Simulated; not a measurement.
U4+, 88 electrons, occupied as [Rn] 5f2.

Calculated with a radial shooting solver on a logarithmic mesh with Libxc functionals: Dirac Kohn-Sham, BLYP, spin-unpolarised, spherical densities, point nucleus; open shells fill j = l - 1/2 first.

Energy parts (eV):
| part | energy |
|---|---|
| total | -764141.54 |
| kinetic | 937940.78 |
| electron-nucleus | -1970616.45 |
| Hartree | 281562.64 |
| exchange-correlation | -13028.51 |

Orbitals (lengths in bohr, moments of r in powers of bohr; r(90%) holds 90 % of the orbital's charge):
| orbital | occ. | eigenvalue (eV) | <r> | r(90%) | <r^2> | small-component weight |
|---|---|---|---|---|---|---|
| 1s1/2 | 2 | -115882.8 | 0.01364 | 0.0253 | 0.0002613 | 1.28e-01 |
| 2s1/2 | 2 | -21672.41 | 0.05648 | 0.0894 | 0.003852 | 3.01e-02 |
| 2p1/2 | 2 | -20894.11 | 0.04576 | 0.0775 | 0.002656 | 3.02e-02 |
| 2p3/2 | 4 | -17063.37 | 0.05599 | 0.0910 | 0.003822 | 2.55e-02 |
| 3s1/2 | 2 | -5498.837 | 0.1471 | 0.217 | 0.02492 | 1.03e-02 |
| 3p1/2 | 2 | -5146.316 | 0.1382 | 0.209 | 0.02240 | 1.03e-02 |
| 3p3/2 | 4 | -4263.654 | 0.1566 | 0.235 | 0.02853 | 8.89e-03 |
| 3d3/2 | 4 | -3707.644 | 0.1351 | 0.210 | 0.02141 | 8.79e-03 |
| 3d5/2 | 6 | -3528.685 | 0.1405 | 0.217 | 0.02304 | 8.44e-03 |
| 4s1/2 | 2 | -1429.209 | 0.3199 | 0.458 | 0.1157 | 3.74e-03 |
| 4p1/2 | 2 | -1270.650 | 0.3183 | 0.462 | 0.1154 | 3.64e-03 |
| 4p3/2 | 4 | -1040.496 | 0.3549 | 0.513 | 0.1431 | 3.11e-03 |
| 4d3/2 | 4 | -788.6332 | 0.3517 | 0.521 | 0.1425 | 2.90e-03 |
| 4d5/2 | 6 | -746.3389 | 0.3626 | 0.537 | 0.1513 | 2.77e-03 |
| 4f5/2 | 6 | -415.3944 | 0.3520 | 0.546 | 0.1452 | 2.43e-03 |
| 4f7/2 | 8 | -404.3763 | 0.3575 | 0.554 | 0.1496 | 2.38e-03 |
| 5s1/2 | 2 | -346.9571 | 0.6671 | 0.942 | 0.4976 | 1.20e-03 |
| 5p1/2 | 2 | -285.4632 | 0.6942 | 0.988 | 0.5412 | 1.11e-03 |
| 5p3/2 | 4 | -230.8701 | 0.7730 | 1.10 | 0.6705 | 9.27e-04 |
| 5d3/2 | 4 | -140.9907 | 0.8652 | 1.26 | 0.8496 | 7.37e-04 |
| 5d5/2 | 6 | -132.8619 | 0.8928 | 1.30 | 0.9046 | 6.98e-04 |
| 5f5/2 | 2 | -39.7204 | 1.321 | 2.08 | 2.080 | 3.35e-04 |
| 5f7/2 | 0 | -38.7505 | 1.348 | 2.12 | 2.166 | 3.23e-04 |
| 6s1/2 | 2 | -83.5491 | 1.445 | 2.04 | 2.327 | 3.06e-04 |
| 6p1/2 | 2 | -65.1419 | 1.594 | 2.27 | 2.841 | 2.51e-04 |
| 6p3/2 | 4 | -55.2636 | 1.791 | 2.55 | 3.580 | 2.02e-04 |
| 6d3/2 | 0 | -33.1519 | 2.332 | 3.38 | 6.108 | 1.18e-04 |
| 6d5/2 | 0 | -32.1399 | 2.402 | 3.47 | 6.475 | 1.12e-04 |
| 7s1/2 | 0 | -30.6243 | 3.063 | 4.26 | 10.37 | 7.96e-05 |

The highest occupied level is 5f5/2 at -39.720 eV. For comparison, the ionisation energy in NIST's Atomic Spectra Database is 46 eV (theoretical). In exact Kohn-Sham theory the highest level is minus the ionisation energy, but local and semilocal functionals leave it too shallow, through self-interaction and a potential that decays too fast; potentials with the right tail come closer. Summed over all electrons, <r^2> = 47.44 bohr^2, which gives a Langevin (diamagnetic) susceptibility term of -37.6 x 10^-6 cm^3/mol.

Beside tabulated values, note that spin-unpolarised runs miss the spin-polarisation part of the exchange energy of open shells.

Run time: the calculation behind this took 0.19 s on one thread (processor not recorded).
